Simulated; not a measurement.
Ta(NEt)F3 (C₂H₅F₃NTa). The state is a singlet with charge 0. Geometry PBE-D4/def2-SVP, basis def2-TZVP.

Cartesian coordinates in Å:
```
Ta -1.4153 0.9888 -1.3877
N -0.3184 0.5599 -0.0628
C 0.5765 0.1516 0.9754
C 1.1272 -1.2607 0.7549
H 1.4183 0.8795 1.0427
H 0.0494 0.2029 1.9565
H 1.8159 -1.5449 1.5763
H 0.3041 -2.0026 0.7197
H 1.6844 -1.3204 -0.2017
F -2.0258 2.7518 -1.0305
F -2.8215 -0.2882 -1.3562
F -0.3948 0.8824 -2.9866
```

```json
{"run": "A", "HOMO (eV)": "-6.69", "LUMO (eV)": "-1.75"}
{"run": "B", "HOMO (eV)": "-6.43", "LUMO (eV)": "-1.90"}
{"run": "C", "HOMO (eV)": "-10.80", "LUMO (eV)": "1.77"}
{"run": "D", "HOMO (eV)": "-7.77", "LUMO (eV)": "-1.04"}
```

In the def2 sets Ta takes a core potential; there is no spin–orbit coupling.

Problem. The runs used HF, PBE, PBE0, r2SCAN. Estimate which is which.

Solution. A r2SCAN (0 % exact exchange); B PBE (0 % exact exchange); C HF (100 % exact exchange); D PBE0 (25 % exact exchange). Exact exchange lowers occupied and raises empty levels; among semilocal functionals meta-GGAs tend to open the gap a little, and such runs are hard to tell apart. The gap grows from 4.53 eV (PBE) to 12.57 eV (HF).

Timing: 4 timed runs behind this (inputs of 12 atoms) needed 2.8 to 7 s of wall time each, on 4 threads of Arm Neoverse V1. Of these: PBE-D4/def2-TZVP single point, 2.9 s. Launch command: `dft run in.yaml --threads 4 --pin off --events-out ev --progress --plain --max-ram 8704MiB`. The hosts were shared, so the times are rough. The program was a development build.
